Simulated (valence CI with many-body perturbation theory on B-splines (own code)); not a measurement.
# Bh102+: electric-dipole lines

Calculated by relativistic CI+MBPT: three valence electrons over a frozen Dirac-Fock core [He], radial functions for each j: 11 s, 11 p, 9 d, 7 f, 5 g, 2 h, 1 i, with the one-electron correlation potential Σ1, the two-electron term Σ2, the three-electron term Σ3, Breit, model QED; selected CI, second order for the rest (own B-spline code, finite nucleus).

No measured spectrum was set against this ion. As an estimate, large intervals hold to a few tenths of a per cent, small ones and those within an open d or f shell to about a per cent.

Lines 201 to 250 of 269 in falling wavelength, among levels below 38342 eV, chosen from the strongest by gf and those to the six lowest levels. Wavelengths and rates use the calculated energies. Electric multipoles are in the length gauge, E1 and E2 with the static RPA response of the core. Weak lines are less certain than strong ones. Lines between different terms over intervals too small for the method are left out, as are lines whose strength nearly cancels. The highest levels of a list are the least certain.

Levels are named by their leading jj configuration (3d3/2^4 stands for four electrons in 3d with j = 3/2), which in mixed levels can hold well under half, so a name can repeat and another be missing. Letters in brackets count levels of one name in rising energy.

```
λ vac (Å)                          Upper                       Lower   A (s⁻¹)  S (a.u.) with core polarisation  S without
   0.4563        (2s 2p3/2 3s) J=3/2 [a]  (2s 2p1/2 2p3/2) J=3/2 [a]  6.46e+13                         1.21e-05   1.21e-05
   0.4561        (2s 2p1/2 4s) J=1/2 [b]  (2s 2p1/2 2p3/2) J=3/2 [b]  3.54e+14                         3.31e-05   3.31e-05
   0.4540            (2s 2p1/2 4s) J=3/2      (2s 2p1/2 2p3/2) J=5/2  5.49e+14                         1.01e-04   1.01e-04
   0.4540        (2s 2p1/2 4s) J=1/2 [a]  (2s 2p1/2 2p3/2) J=3/2 [a]  5.56e+14                         5.13e-05   5.13e-05
   0.4535                (2s^2 4s) J=1/2          (2s^2 2p3/2) J=3/2  6.89e+14                         6.35e-05   6.34e-05
   0.4534            (2s 2p1/2 4s) J=3/2  (2s 2p1/2 2p3/2) J=3/2 [a]  4.58e+13                         8.43e-06   8.42e-06
   0.4500      (2p1/2 2p3/2 3p1/2) J=1/2  (2s 2p1/2 2p3/2) J=3/2 [b]  4.46e+14                         4.01e-05   4.01e-05
   0.4500     (2s 2p1/2 3p1/2) J=1/2 [a]          (2s^2 2p1/2) J=1/2  1.15e+15                         1.03e-04   1.03e-04
   0.4499      (2p1/2 2p3/2 3p1/2) J=5/2  (2s 2p1/2 2p3/2) J=3/2 [b]  2.13e+15                         5.74e-04   5.73e-04
   0.4495         (2s 2p1/2 3p1/2) J=3/2          (2s^2 2p1/2) J=1/2  3.03e+15                         5.43e-04   5.43e-04
   0.4489          (2p1/2^2 3p1/2) J=1/2          (2s 2p1/2^2) J=1/2  4.60e+15                         4.11e-04   4.11e-04
   0.4487         (2s 2p3/2 3p1/2) J=5/2          (2s^2 2p3/2) J=3/2  2.90e+15                         7.77e-04   7.76e-04
   0.4486     (2s 2p3/2 3p1/2) J=3/2 [a]          (2s^2 2p3/2) J=3/2  1.16e+15                         2.06e-04   2.06e-04
   0.4480  (2p1/2 2p3/2 3p1/2) J=3/2 [b]  (2s 2p1/2 2p3/2) J=3/2 [b]  1.11e+15                         1.96e-04   1.96e-04
   0.4478     (2s 2p1/2 3p1/2) J=1/2 [b]          (2s^2 2p1/2) J=1/2  1.84e+15                         1.63e-04   1.63e-04
   0.4477  (2p1/2 2p3/2 3p1/2) J=3/2 [a]      (2s 2p1/2 2p3/2) J=5/2  1.12e+15                         1.98e-04   1.98e-04
   0.4476      (2p1/2 2p3/2 3p1/2) J=5/2      (2s 2p1/2 2p3/2) J=5/2  2.10e+15                         5.58e-04   5.58e-04
   0.4471      (2p1/2 2p3/2 3p1/2) J=1/2  (2s 2p1/2 2p3/2) J=3/2 [a]  3.51e+15                         3.10e-04   3.10e-04
   0.4471  (2p1/2 2p3/2 3p1/2) J=3/2 [a]  (2s 2p1/2 2p3/2) J=3/2 [a]  2.03e+15                         3.58e-04   3.58e-04
   0.4470      (2p1/2 2p3/2 3p1/2) J=5/2  (2s 2p1/2 2p3/2) J=3/2 [a]  3.02e+14                         7.99e-05   7.99e-05
   0.4462         (2s 2p3/2 3p1/2) J=1/2          (2s^2 2p3/2) J=3/2  2.80e+15                         2.46e-04   2.46e-04
   0.4462     (2s 2p3/2 3p1/2) J=3/2 [b]          (2s^2 2p3/2) J=3/2  1.78e+15                         3.11e-04   3.11e-04
   0.4458  (2p1/2 2p3/2 3p1/2) J=3/2 [b]      (2s 2p1/2 2p3/2) J=5/2  2.40e+15                         4.20e-04   4.20e-04
   0.4452  (2p1/2 2p3/2 3p1/2) J=3/2 [b]  (2s 2p1/2 2p3/2) J=3/2 [a]  3.37e+14                         5.86e-05   5.86e-05
   0.4381     (2s 2p1/2 4d3/2) J=3/2 [a]  (2s 2p1/2 2p3/2) J=3/2 [b]  1.27e+14                         2.10e-05   2.10e-05
   0.4375         (2s 2p1/2 4d3/2) J=5/2  (2s 2p1/2 2p3/2) J=3/2 [b]  3.81e+13                         9.46e-06   9.46e-06
   0.4374     (2s 2p1/2 4d3/2) J=3/2 [b]  (2s 2p1/2 2p3/2) J=3/2 [b]  1.01e+14                         1.66e-05   1.66e-05
   0.4373         (2s 2p1/2 4d3/2) J=1/2  (2s 2p1/2 2p3/2) J=3/2 [b]  1.05e+14                         8.65e-06   8.65e-06
   0.4353         (2s 2p1/2 4d3/2) J=5/2      (2s 2p1/2 2p3/2) J=5/2  3.01e+14                         7.36e-05   7.36e-05
   0.4353     (2s 2p1/2 4d3/2) J=3/2 [a]  (2s 2p1/2 2p3/2) J=3/2 [a]  2.19e+14                         3.57e-05   3.57e-05
   0.4352     (2s 2p1/2 4d3/2) J=3/2 [b]      (2s 2p1/2 2p3/2) J=5/2  7.82e+13                         1.27e-05   1.27e-05
   0.4348             (2s^2 4d3/2) J=3/2          (2s^2 2p3/2) J=3/2  3.46e+14                         5.61e-05   5.61e-05
   0.4348         (2s 2p1/2 4d3/2) J=5/2  (2s 2p1/2 2p3/2) J=3/2 [a]  1.75e+13                         4.27e-06   4.27e-06
   0.4346     (2s 2p1/2 4d3/2) J=3/2 [b]  (2s 2p1/2 2p3/2) J=3/2 [a]  9.51e+13                         1.54e-05   1.54e-05
   0.4343     (2s 2p1/2 4d5/2) J=5/2 [a]  (2s 2p1/2 2p3/2) J=3/2 [b]  4.65e+14                         1.13e-04   1.13e-04
   0.4337         (2s 2p1/2 4d5/2) J=3/2      (2s 2p1/2 2p3/2) J=1/2  1.79e+15                         2.88e-04   2.88e-04
   0.4336     (2s 2p1/2 4d5/2) J=5/2 [b]  (2s 2p1/2 2p3/2) J=3/2 [b]  1.60e+15                         3.87e-04   3.87e-04
   0.4336         (2s 2p1/2 4d5/2) J=3/2  (2s 2p1/2 2p3/2) J=3/2 [b]  4.18e+14                         6.73e-05   6.73e-05
   0.4316         (2s 2p1/2 4d5/2) J=7/2      (2s 2p1/2 2p3/2) J=5/2  2.31e+15                         7.33e-04   7.33e-04
   0.4316     (2s 2p1/2 4d5/2) J=5/2 [a]  (2s 2p1/2 2p3/2) J=3/2 [a]  1.89e+15                         4.49e-04   4.49e-04
   0.4315     (2s 2p1/2 4d5/2) J=5/2 [b]      (2s 2p1/2 2p3/2) J=5/2  3.68e+14                         8.75e-05   8.76e-05
   0.4311             (2s^2 4d5/2) J=5/2          (2s^2 2p3/2) J=3/2  2.41e+15                         5.72e-04   5.72e-04
   0.4310     (2s 2p1/2 4d5/2) J=5/2 [b]  (2s 2p1/2 2p3/2) J=3/2 [a]  3.84e+14                         9.10e-05   9.10e-05
   0.4309         (2s 2p1/2 4d5/2) J=3/2  (2s 2p1/2 2p3/2) J=3/2 [a]  1.50e+14                         2.36e-05   2.36e-05
   0.4299         (2s 2p1/2 4p3/2) J=5/2          (2s^2 2p3/2) J=3/2  2.14e+13                         5.04e-06   5.05e-06
   0.4165     (2s 2p1/2 3d3/2) J=3/2 [a]          (2s 2p1/2^2) J=1/2  1.40e+15                         2.00e-04   2.00e-04
   0.4158     (2s 2p1/2 3d3/2) J=3/2 [b]          (2s 2p1/2^2) J=1/2  9.16e+15                         1.30e-03   1.30e-03
   0.4157         (2s 2p1/2 3d3/2) J=1/2          (2s 2p1/2^2) J=1/2  1.02e+16                         7.24e-04   7.24e-04
   0.4137             (2s^2 3d3/2) J=3/2          (2s^2 2p1/2) J=1/2  8.04e+15                         1.12e-03   1.13e-03
   0.4105     (2s 2p1/2 3p3/2) J=3/2 [a]          (2s^2 2p1/2) J=1/2  4.19e+14                         5.72e-05   5.71e-05
```

Timing: the run behind this took 2 min on one thread of Arm Neoverse V1. The host was shared with other jobs, which can slow a run.
